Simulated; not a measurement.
Coulomb parameter of the 6d shell of neutral lawrencium in the model configuration [Rn] 5f14 6d1 7s1 7p1, as a second difference U = [E(n + 0.25) + E(n - 0.25) - 2 E(n)] / (0.25)^2 with all orbitals relaxed. "Bare": the charge of the atom changes with n. "Screened": the 7s shell takes up the change at fixed total charge, which measures U(6d,6d) + U(7s,7s) - 2 U(6d,7s). All-electron calculation, scalar-relativistic Kohn-Sham, r2SCAN, spin-unpolarised, spherical densities, finite nucleus; meta-GGA in the generalised Kohn-Sham scheme; Fermi nuclear charge, rms radius 5.95 fm (estimated from 0.836 A^(1/3) + 0.57 fm). Program: a radial shooting solver on a logarithmic mesh with Libxc functionals.

case                          configuration  E - E(n) (eV)
start                 [Rn] 5f14 6d1 7s1 7p1          0.000
bare +0.25         [Rn] 5f14 6d1.25 7s1 7p1         -0.446
bare -0.25         [Rn] 5f14 6d0.75 7s1 7p1          0.798
screened +0.25  [Rn] 5f14 6d1.25 7s0.75 7p1          0.927
screened -0.25  [Rn] 5f14 6d0.75 7s1.25 7p1         -0.936

U(bare) = 5.630 eV, U(screened by 7s) = -0.136 eV, against the Slater integral F0(6d,6d) = 8.260 eV with frozen orbitals. The step up makes a negative ion, whose loosely bound charge lowers the bare value.

Time and hardware: 5 timed runs behind this took 0.2 to 0.21 s of wall time each (median 0.21 s), on one thread (processor not recorded).
